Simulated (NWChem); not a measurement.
```csv
,SMILES,formula,geometry optimised at
A,[CH3][Cd][NH2],CH5CdN,PBE0/def2-SVP
B,[OH2]->[AgH],AgH3O,PBE-D3(BJ)/def2-SVP
C,S[Te]I,HTeSI,PBE0/def2-SVP
D,Cc1cncs1,C4H5NS,PBE0/def2-SVP
```

Problem. Rank by static isotropic polarisability, lowest first, as NWChem gives it at B3LYP/def2-SVPD; def2 core potentials past Kr. Flexible species stand in one conformer each, which need not be the lowest.

Solution. B (47.4 bohr³), A (55.9 bohr³), D (70.9 bohr³), C (104.9 bohr³)
